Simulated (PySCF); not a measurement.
ClZn, charge +2, doublet, geometry from GFN2-xTB of the parent state (such geometries of metal compounds can be far from the true shape) (a state made from the parent by changing its charge; the spin is typed, not shown lowest).

Here is a job for PySCF.
```python
from pyscf import gto, scf

mol = gto.M(
    atom='''
Zn   -0.00000000   -0.00000000   -0.79897282
Cl    0.00000000    0.00000000    1.40995204
''',
    basis='def2-sv(p)',
    charge=2,
    spin=1,
    verbose=4,
)

mf = scf.ROHF(mol)
mf.kernel()
mf.analyze()
```

Problem. What does this run give for the number of basis functions, nuclear repulsion energy, <S^2>, total energy?

Solution. 
| Property | Value |
|---|---|
| number of basis functions | 42 |
| nuclear repulsion energy | 122.1773 Eh |
| <S^2> | 0.750 |
| total energy | -2236.0703 Eh |

These values belong to the state on which the SCF converged, which isn't shown to be the lowest.
